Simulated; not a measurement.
All-electron atom: Cf+ in [Rn] 5f10 7s1.

Calculated with a radial shooting solver on a logarithmic mesh with Libxc functionals: Dirac Kohn-Sham, PBE, spin-unpolarised, spherical densities, point nucleus; open shells are shared between the two j in proportion to 2j + 1.

Energy parts (eV):
| part | energy |
|---|---|
| total | -900939.81 |
| kinetic | 1150928.35 |
| electron-nucleus | -2369397.03 |
| Hartree | 332214.59 |
| exchange-correlation | -14685.72 |

Orbitals (lengths in bohr, moments of r in powers of bohr; r(max) is where P^2 peaks):
orbital     occ.  eigenvalue (eV)   <1/r>       <r^4>      <r^2>    r(max)
1s1/2          2        -135460.3   139.0   1.380e-07  0.0002170  0.007182
2s1/2          2        -25927.73   35.63  0.00001811   0.003165   0.04389
2p1/2          2        -25037.32   35.45  0.00001017   0.002151   0.03074
2p3/2          4        -19763.96   24.53  0.00002157   0.003310   0.04050
3s1/2          2        -6678.117   12.84   0.0006438    0.02055    0.1244
3p1/2          2        -6275.975   12.71   0.0005405    0.01835    0.1147
3p3/2          4        -5040.579   9.808   0.0009326    0.02440    0.1340
3d3/2          4        -4425.436   9.712   0.0005802    0.01816    0.1025
3d5/2          6        -4184.859   9.171   0.0006750    0.01975    0.1075
4s1/2          2        -1766.655   5.502     0.01266    0.09405    0.2761
4p1/2          2        -1582.630   5.380     0.01271    0.09314    0.2716
4p3/2          4        -1250.383   4.387     0.02065     0.1192    0.3081
4d3/2          4        -964.3654   4.213     0.02086     0.1167    0.2949
4d5/2          6        -904.8434   4.022     0.02374     0.1247    0.3050
4f5/2          6        -528.0461   3.778     0.02275     0.1142    0.2557
4f7/2          8        -511.7345   3.706     0.02419     0.1179    0.2600
5s1/2          2        -406.9075   2.484      0.2112     0.3887    0.5642
5p1/2          2        -332.2872   2.368      0.2468     0.4166    0.5771
5p3/2          4        -247.9103   1.990      0.4064     0.5340    0.6505
5d3/2          4        -139.8891   1.770      0.6417     0.6530    0.6916
5d5/2          6        -127.3744   1.694      0.7440     0.7021    0.7148
5f5/2    4.28571         -11.4486   1.154       7.099      1.719    0.8636
5f7/2    5.71429          -9.8305   1.114       8.994      1.885    0.8821
6s1/2          2         -62.6234   1.032       5.251      1.904     1.189
6p1/2          2         -40.7925  0.9100       8.700      2.402     1.292
6p3/2          4         -27.8579  0.7431       17.87      3.406     1.508
6d3/2          0          -6.8343  0.4409       195.6      10.17     2.178
6d5/2          0          -6.2415  0.4099       255.9      11.67     2.331
7s1/2          1          -9.3661  0.3495       313.4      14.42     3.110
7p1/2          0          -5.9325  0.2760       785.2      22.68     3.858
7p3/2          0          -4.8914  0.2372        1367      30.26     4.548

The highest occupied level is 7s1/2 at -9.366 eV. Summed over all electrons, <r^2> = 69.45 bohr^2, which gives a Langevin (diamagnetic) susceptibility term of -55 x 10^-6 cm^3/mol. For comparison, the ionisation energy in NIST's Atomic Spectra Database is 12.0 eV (semi-empirical). In exact Kohn-Sham theory the highest level is minus the ionisation energy, but local and semilocal functionals leave it too shallow, through self-interaction and a potential that decays too fast; potentials with the right tail come closer. The density falls to 0.001 e/bohr^3 at r = 4.43 bohr.

Beside tabulated values, note that spin-unpolarised runs miss the spin-polarisation part of the exchange energy of open shells.

Cost: the run behind this needed 0.23 s of wall time on one thread (processor not recorded).
